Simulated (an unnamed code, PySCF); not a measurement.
O$_{3}$S, charge +1, doublet, geometry from GFN2-xTB (a state made from the parent by changing its charge; the spin is typed, not shown lowest). Base run: CASSCF(3,4)/def2-SVP (PySCF).

Here is a job for PySCF.
```python
from pyscf import gto, scf, mcscf
import numpy

mol = gto.Mole()
mol.atom = '''
    O    -0.659942   -1.258830   -0.026637
    S     0.000000   -0.000000    0.000000
    O    -0.759750    1.201380   -0.018741
    O     1.419692    0.057450    0.045378
'''
mol.basis = 'def2-svp'
mol.charge = 1
mol.spin = 1
mol.verbose = 4
mol.build()

mf = scf.ROHF(mol)
mf.kernel()
mc = mcscf.CASSCF(mf, 4, 3)
mc.fix_spin_(ss=0.75)
mc.kernel()
occ = numpy.linalg.eigvalsh(mc.fcisolver.make_rdm1(mc.ci, mc.ncas, mc.nelecas))[::-1]
ss = mc.fcisolver.spin_square(mc.ci, mc.ncas, mc.nelecas)[0]
print('natural occupations', occ.round(4), ' <S^2>', round(ss, 4))
```

Programs used: unnamed code, PySCF; a row that names a program was run with it.

Variants of this job, named by their change:

```json
[
 {"change": "base", "ΔE vs base (kcal/mol)": "0.000", "natural occupations": "1.98 1.00 0.02 0.00", "<S^2> of the state": "0.75", "outcome": "converged"},
 {"change": "active space = 5 electrons, 7 orbitals", "ΔE vs base (kcal/mol)": "(withheld)", "natural occupations": "(withheld)", "<S^2> of the state": "0.75", "outcome": "converged"},
 {"change": "active space = 5 electrons, 4 orbitals", "ΔE vs base (kcal/mol)": "-", "natural occupations": "-", "<S^2> of the state": "-", "outcome": "not converged"},
 {"change": "code = unnamed; correction = SC-NEVPT2, all electrons", "ΔE vs base (kcal/mol)": "-401.1", "natural occupations": "-", "<S^2> of the state": "-", "outcome": "converged"},
 {"change": "solver = newton", "ΔE vs base (kcal/mol)": "-0.435", "natural occupations": "1.95 1.00 0.05 0.00", "<S^2> of the state": "0.75", "outcome": "converged"},
 {"change": "active space = 5 electrons, 5 orbitals", "ΔE vs base (kcal/mol)": "(withheld)", "natural occupations": "(withheld)", "<S^2> of the state": "0.75", "outcome": "converged"},
 {"change": "correction = SC-NEVPT2", "ΔE vs base (kcal/mol)": "-400.7", "natural occupations": "1.98 1.00 0.02 0.00", "<S^2> of the state": "0.75", "outcome": "converged"},
 {"change": "state_average = 2 states", "ΔE vs base (kcal/mol)": "1.57", "natural occupations": "-", "<S^2> of the state": "-", "outcome": "converged"},
 {"change": "active space = 9 electrons, 8 orbitals", "ΔE vs base (kcal/mol)": "-54.07", "natural occupations": "1.98 1.96 1.95 1.95 1.01 0.08 0.04 0.03", "<S^2> of the state": "0.75", "outcome": "converged"},
 {"change": "active space = 7 electrons, 8 orbitals", "ΔE vs base (kcal/mol)": "(withheld)", "natural occupations": "(withheld)", "<S^2> of the state": "0.75", "outcome": "converged"},
 {"change": "conv_tol = 1e-5", "ΔE vs base (kcal/mol)": "0.223", "natural occupations": "1.98 1.00 0.02 0.00", "<S^2> of the state": "0.75", "outcome": "converged"}
]
```

Problem. Complete the blanks.

Solution. 
- active space = 5 electrons, 7 orbitals, ΔE vs base (kcal/mol): -16.69
- active space = 5 electrons, 7 orbitals, natural occupations: 1.95 1.94 1.02 0.03 0.03 0.02 0.00
- active space = 5 electrons, 5 orbitals, ΔE vs base (kcal/mol): -28.09
- active space = 5 electrons, 5 orbitals, natural occupations: 1.96 1.95 1.00 0.05 0.03
- active space = 7 electrons, 8 orbitals, ΔE vs base (kcal/mol): -62.37
- active space = 7 electrons, 8 orbitals, natural occupations: 1.97 1.95 1.95 1.01 0.05 0.04 0.03 0.00

The run with 5 electrons in 7 orbitals ended in a higher local minimum: it lies above the run with 5 electrons in 5 orbitals, whereas at the lowest minimum more orbitals for the same electrons cannot raise the energy.

Active orbitals are taken around the Fermi level unless the row says otherwise; CASSCF can end in different local minima, and two programs can end on different orbitals. State-averaged rows give the lowest state.

Open shells are given as the SCF converged; they aren't shown to be the lowest states, and a large step between rows can be another state.
